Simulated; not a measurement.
Reactions of CH₁₀GeN₂Si, SMILES `N[SiH2][CH2][GeH2][NH2]`.

Program: an electronic-structure code. Geometries: PBE0-D4/def2-TZVP. ΔE: electronic, gas phase. CBS: MP2 limit from def2 TZ/QZ plus the TZ coupled-cluster correction, frozen cores. This one scheme is used for every species, atoms too. DFT in def2-TZVPP. No spin–orbit coupling; open shells (•) take unrestricted orbitals. Spin–orbit coupling would lower the free atoms: a little for C, Si; clearly for Ge. Bonds to Ge are less sure, by a few kJ/mol each and by 10 to 20 or more in all where they break to atoms, as the def2 sets lack core-valence functions. Scalar relativity is left out up to krypton. One conformer a species, not always the lowest.

```tsv
reaction	PBE-D4 (kcal/mol)
`N[SiH2][CH2][GeH2][NH2]` + `[NH2][GeH2][OH]` → `[NH2][GeH2][O][GeH2][NH2]` + `C[SiH2]N`	-12.3
`N[SiH2][CH2][GeH2][NH2]` → `C[SiH](N)[GeH2][NH2]`	-4.5
`N[SiH2][CH2][GeH2][NH2]` + H–F → `[NH2][GeH2][F]` + `C[SiH2]N`	-17.2
`N[SiH2][CH2][GeH2][NH2]` + `N[SiH2]S[SiH](N)F` → `N[SiH2][S][GeH2][NH2]` + `N[SiH2]C[SiH](N)F`	-3.0
`N[SiH2][CH2][GeH2][NH2]` → C• + Ge• + 10 H• + 2 N• + Si•	1197.5
`N[SiH2][CH2][GeH2][NH2]` → `[CH2]` (triplet) + `N[SiH2][GeH2][NH2]`	112.9
`N[SiH2][CH2][GeH2][NH2]` + NH₃ → `[NH2][GeH2][NH2]` + `C[SiH2]N`	-0.4
`N[SiH2][CH2][GeH2][NH2]` → `N[CH2][GeH2][NH2]` + `[SiH2]`	92.3
`N[SiH2][CH2][GeH2][NH2]` → `[NH2][GeH]` + `C[SiH2]N`	18.0
`N[SiH2][CH2][GeH2][NH2]` + `FBOCF` → `[NH2][GeH2][O]BF` + `N[SiH2]CCF`	-13.9
```

Problem. Give the CCSD(T)/CBS values in the same order. (An estimate is asked.)

Solution. The program gave: -13.5, -1.3, -16.2, -2.1, 1194.0, 114.9, -0.9, 93.8, 20.9, -15.6 kcal/mol.

Largest T1 diagnostic: 0.015, for `[NH2][GeH]`.

Wall times of runs on species here (2 to 15 atoms): PBE-D4/def2-TZVPP single point (20 runs), 0.2 to 15 s each on 2 to 4 threads, plus one NVIDIA H100 GPU for 6 of the runs; PBE0-D4/def2-TZVP vibrational analysis (11 runs), 0.9 s to 2.9 min each on 2 to 4 threads. They ran on various AMD EPYC and Arm Neoverse processors (where recorded). Some hosts and some GPUs were shared with other jobs. The program was a development build.
